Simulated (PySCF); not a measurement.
Calculated NMR parameters of CC(C)[P@+]1([AlH3-])C[C@H](C)C1

- Formula: C7H18AlP
- SMILES: CC(C)[P@+]1([AlH3-])C[C@H](C)C1
- InChI: InChI=1S/C7H15P.Al.3H/c1-6(2)8-4-7(3)5-8;;;;/h6-7H,4-5H2,1-3H3;;;;/t7-,8+;;;;
- Point group of the computed structure: C1
- Carbon signals: 5
- Proton signals: 7

Mapped SMILES: `[CH3:1][CH:2]([CH3:3])[P@+:4]1([AlH3-:5])[CH2:6][C@H:7]([CH3:8])[CH2:9]1`. Hydrogens are named by the atom that carries them. Ha(C6), Ha(C9) are cis to C8 on the ring; Hb(C6), Hb(C9) are trans to C8 on the ring.

Method: GIAO PBE0/pcSseg-1 shieldings, PBE0-D3(BJ)/def2-SVP structure, in PySCF (one averaged value for each set of equivalent atoms, relativity neglected, one conformer, in vacuum).

δ = σ(ref) − σ, references computed at the same level: TMS for 1H (σ = 31.27 ppm) and 13C (σ = 184.41 ppm); H3PO4 for 31P (σ = 310.13 ppm); AlH4- for 27Al (σ = 489.28 ppm).

| carbon | δC, type | δH (multiplicity) | HMBC from (2–3 bonds) | span of the C tensor (ppm) |
| --- | --- | --- | --- | --- |
| C1/C3 | 17.9, CH3 | 1.14 (m) | H(C2), H(C1)/H(C3) | 28 |
| C2 | 36.2, CH | 1.68 (m) | H(Al5), Hb(C6)/Hb(C9), Ha(C6)/Ha(C9), H(C1)/H(C3) | 25 |
| C6/C9 | 31.4, CH2 | Hb(C6) 2.17 (m); Ha(C6) 1.45 (m) | H(Al5), H(C7), Hb(C6)/Hb(C9), H(C2), Ha(C6)/Ha(C9), H(C8) | 35 |
| C7 | 29.3, CH | 2.81 (m) | Hb(C6)/Hb(C9), Ha(C6)/Ha(C9), H(C8) | 26 |
| C8 | 26.0, CH3 | 1.16 (d) | H(C7), Hb(C6)/Hb(C9), Ha(C6)/Ha(C9) | 43 |

Other nuclei:
```json
{"atoms": "H(Al5)", "nucleus": "1H", "environment": "hydrogen on an aluminium bonded to P", "δ (ppm)": "3.76", "σ (ppm)": "27.51"}
{"atoms": "P4", "nucleus": "31P", "environment": "phosphorus bonded to 3 C, Al, in a 4-membered ring", "δ (ppm)": "-27.0", "σ (ppm)": "337.1"}
{"atoms": "Al5", "nucleus": "27Al", "environment": "aluminium bonded to P, 3 H", "δ (ppm)": "20.4", "σ (ppm)": "468.9"}
```

- δC 36.2: sp3 CH bonded to P.
- δC 29.3: sp3 CH in a ring; a saturated carbon with 3 carbon neighbours and no heteroatom attached.
- δC 26.0, 17.9: methyl carbon; a saturated carbon with 1 carbon neighbour and no heteroatom attached.
- δH 1.68: hydrogen on an sp3 CH bonded to P.
- δH 1.16, 1.14: hydrogen on a methyl carbon.

Hydrides on Al or Ga are broadened by the quadrupolar metal nucleus. Splittings by 31P in the carbon and heteronuclear signals aren't shown, as no couplings were computed. Shifts are as computed. Against solution values, carbons near 30 ppm lie about +2 ppm off and those near 130 ppm about +5 ppm. Of 1309 compounds with measured shifts, 239 miss one by over three times the rms of a fit or turn the order of signals round; such compounds aren't used in these exercises. Experimental scales use liquid or dissolved standards, which lie at an offset from isolated H3PO4. No couplings were computed; multiplicities are counted from neighbouring protons, with m where these are inequivalent, close in shift, in a saturated or five-membered ring or joined by F or P, and br s for small geminal =CH2 splittings.

Cost: the PBE0/pcSseg-1 NMR shielding run behind this (27 atoms in its input) needed 85 s (wall time) on one thread of Arm Neoverse V1, with a peak memory of 1.2 GiB. The host was shared, so the time is rough.
